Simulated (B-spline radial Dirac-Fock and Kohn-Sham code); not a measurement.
# The Rf atom: differential elastic cross section for electrons at 99.3 keV

Model: relativistic (Dirac) partial waves in the static field of the Dirac-Fock atom with Furness-McCarthy exchange, without polarisation or absorption potentials. Program: a radial finite-basis atomic code.

Input of the calculation (task.json; shells as n, l, electrons):

```json
{"items": [{
  "Z": 104,
  "q": 0,
  "cfg": [[1, 0, 2], [2, 0, 2], [2, 1, 6], [3, 0, 2], [3, 1, 6], [3, 2, 10], [4, 0, 2], [4, 1, 6], [4, 2, 10], [4, 3, 14], [5, 0, 2], [5, 1, 6], [5, 2, 10], [5, 3, 14], [6, 0, 2], [6, 1, 6], [6, 2, 2], [7, 0, 2]],
  "A": 267,
  "rrms": 5.9532,
  "do": "elastic",
  "energies": [[99300.0, 0]],
  "theta": [5, 10, 15, 20, 25, 30, 35, 40, 45, 50, 55, 60, 65, 70, 75, 80, 85, 90, 95, 100, 105, 110, 115, 120, 125, 130, 135, 140, 145, 150, 155, 160, 165, 170, 175]
}]}
```

Launch: `python xray2_run.py task.json out`

| θ (°) | dσ/dΩ (a₀²/sr) | Sherman function |
| --- | --- | --- |
| 5 | 3.57 | 0.000 |
| 10 | 0.389 | 0.000 |
| 15 | 0.105 | -0.002 |
| 20 | 0.0392 | -0.002 |
| 25 | 0.0177 | 0.006 |
| 30 | 0.00916 | 0.023 |
| 35 | 0.00525 | 0.049 |
| 40 | 0.00327 | 0.080 |
| 45 | 0.00219 | 0.108 |
| 50 | 0.00156 | 0.125 |
| 55 | 0.00117 | 0.123 |
| 60 | 0.000928 | 0.100 |
| 65 | 0.000762 | 0.055 |
| 70 | 0.000645 | -0.006 |
| 75 | 0.000559 | -0.080 |
| 80 | 0.000495 | -0.162 |
| 85 | 0.000444 | -0.246 |
| 90 | 0.000404 | -0.328 |
| 95 | 0.000372 | -0.404 |
| 100 | 0.000345 | -0.472 |
| 105 | 0.000324 | -0.529 |
| 110 | 0.000305 | -0.573 |
| 115 | 0.000290 | -0.604 |
| 120 | 0.000278 | -0.620 |
| 125 | 0.000267 | -0.623 |
| 130 | 0.000259 | -0.611 |
| 135 | 0.000251 | -0.587 |
| 140 | 0.000246 | -0.551 |
| 145 | 0.000241 | -0.504 |
| 150 | 0.000237 | -0.449 |
| 155 | 0.000234 | -0.385 |
| 160 | 0.000232 | -0.315 |
| 165 | 0.000230 | -0.241 |
| 170 | 0.000229 | -0.163 |
| 175 | 0.000228 | -0.082 |

The total elastic cross section is 1.09 a₀², the first transport cross section 0.00842 a₀² and the second, weighted with (3/2) sin²θ, 0.0169 a₀². The mean deflection is ⟨1 − cos θ⟩ = 0.00771, and 0.17 % of the collisions scatter beyond 90°.
